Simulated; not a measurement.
Input (CCSD(T)/aug-cc-pVDZ):

Input:
```yaml
crystal:
  periodic: [false, false, false]
  atoms:
    - {symbol: C, position_ang: [2.76369132, 0.31474672, 0.69280404]}
    - {symbol: C, position_ang: [1.48885845, 0.70152312, -0.05026561]}
    - {symbol: C, position_ang: [0.52080312, -0.47652226, -0.22223815]}
    - {symbol: C, position_ang: [-0.70146998, -0.10809803, -1.00612560]}
    - {symbol: C, position_ang: [-1.96146057, -0.06227150, -0.57848460]}
    - {symbol: C, position_ang: [-2.47418223, -0.38637167, 0.79058562]}
    - {symbol: H, position_ang: [3.43445351, 1.16838449, 0.80581594]}
    - {symbol: H, position_ang: [2.53636209, -0.06449988, 1.69215530]}
    - {symbol: H, position_ang: [3.30758233, -0.46855399, 0.15914055]}
    - {symbol: H, position_ang: [0.97436493, 1.50558151, 0.48348868]}
    - {symbol: H, position_ang: [1.74289486, 1.10405986, -1.03576104]}
    - {symbol: H, position_ang: [0.25426696, -0.86802930, 0.76134017]}
    - {symbol: H, position_ang: [1.04813169, -1.28545441, -0.74175690]}
    - {symbol: H, position_ang: [-0.51378121, 0.17249191, -2.03959907]}
    - {symbol: H, position_ang: [-2.72100132, 0.24381681, -1.29259016]}
    - {symbol: H, position_ang: [-1.68289798, -0.67084657, 1.48221111]}
    - {symbol: H, position_ang: [-3.00106632, 0.47189529, 1.21778749]}
    - {symbol: H, position_ang: [-3.19675028, -1.20688393, 0.75011351]}
basis:
  gaussian:
    orbitals: aug-cc-pVDZ
magnetization: {spin_polarized: false}
correlation: {method: ccsd_t, electrons: outside_noble_gas}
output: {forces: true}
```

End of the output:

```
Atom 4 at    -1.961461    -0.062272    -0.578485 Å, force    -1.050691     0.055306     0.320388 eV/Å
Atom 5 at    -2.474182    -0.386372     0.790586 Å, force    -0.074121    -0.032534     0.113288 eV/Å
Atom 6 at     3.434454     1.168384     0.805816 Å, force     0.291067     0.381651     0.044993 eV/Å
Atom 7 at     2.536362    -0.064500     1.692155 Å, force    -0.115909    -0.162134     0.441868 eV/Å
Atom 8 at     3.307582    -0.468554     0.159141 Å, force     0.231004    -0.345311    -0.251688 eV/Å
Atom 9 at     0.974365     1.505582     0.483489 Å, force    -0.233873     0.353419     0.251480 eV/Å
Atom 10 at     1.742895     1.104060    -1.035761 Å, force     0.115062     0.162071    -0.443131 eV/Å
Atom 11 at     0.254267    -0.868029     0.761340 Å, force    -0.119470    -0.175545     0.458789 eV/Å
Atom 12 at     1.048132    -1.285454    -0.741757 Å, force     0.221693    -0.342622    -0.224321 eV/Å
Atom 13 at    -0.513781     0.172492    -2.039599 Å, force     0.079294     0.130373    -0.496270 eV/Å
Atom 14 at    -2.721001     0.243817    -1.292590 Å, force    -0.351681     0.145887    -0.344338 eV/Å
Atom 15 at    -1.682898    -0.670847     1.482211 Å, force     0.366775    -0.125426     0.315718 eV/Å
Atom 16 at    -3.001066     0.471895     1.217787 Å, force    -0.201396     0.367480     0.168779 eV/Å
Atom 17 at    -3.196750    -1.206884     0.750114 Å, force    -0.282565    -0.347062    -0.030060 eV/Å
Dipole moment:     0.010351     0.001884     0.048019 e Å
```
